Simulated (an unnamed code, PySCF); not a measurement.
In(F)(vinyl)(NH2) (C₂H₅FInN), SMILES C=[CH][In]([NH2])[F]. Atoms are numbered in the order given.

```xyz
10

In    -0.2499     0.1068     0.1158
F     -2.1840     0.2118     0.5291
C      0.3286    -1.2948    -1.3888
C      1.6025    -1.5473    -1.7134
H     -0.4748    -1.8279    -1.9102
H      1.8644    -2.2783    -2.4894
H      2.4507    -1.0501    -1.2298
N      0.7674     1.2769     1.4303
H      0.2189     2.0077     1.8806
H      1.6660     1.6594     1.1435
```

The structure is a stationary point at B3LYP-D3(BJ)/def2-SVP. The structure was generated by enumeration; whether it is a known compound was not checked. The def2 effective core potentials stand for the cores of In; spin–orbit coupling is left out. Other conformers were not sampled.

Two levels are set side by side: PBE-D3(BJ)/def2-SVP (unnamed code) and B3LYP-D3(BJ)/def2-SVP (unnamed code). Each level has its own optimised geometry; the coordinates shown are those of the second. Frequencies come from the Hessian of PySCF at each geometry. Differences are taken from unrounded values.

| quantity | B3LYP-D3(BJ) | PBE-D3(BJ) | PBE-D3(BJ) minus B3LYP-D3(BJ) |
|---|---|---|---|
| mean bond length (Å) | 1.424 | 1.433 | 0.010 |
| bond In1–F2 (Å) | 1.981 | 1.994 | 0.013 |
| bond In1–C3 (Å) | 2.136 | 2.141 | 0.005 |
| bond In1–N8 (Å) | 2.033 | 2.051 | 0.018 |
| bond C3–C4 (Å) | 1.339 | 1.346 | 0.008 |
| bond C3–H5 (Å) | 1.096 | 1.104 | 0.008 |
| bond C4–H6 (Å) | 1.098 | 1.106 | 0.008 |
| bond C4–H7 (Å) | 1.096 | 1.104 | 0.008 |
| bond N8–H9 (Å) | 1.019 | 1.028 | 0.009 |
| bond N8–H10 (Å) | 1.018 | 1.027 | 0.009 |
| highest harmonic wavenumber (cm⁻¹) | 3632 | 3538 | -94 |
| mean harmonic wavenumber (cm⁻¹) | 1237 | 1205 | -31 |
| zero-point energy (kcal/mol) | 42.42 | 41.36 | -1.07 |

Exact exchange shortens and stiffens bonds; PBE has none. Differences between two approximate levels are no errors against the true value.
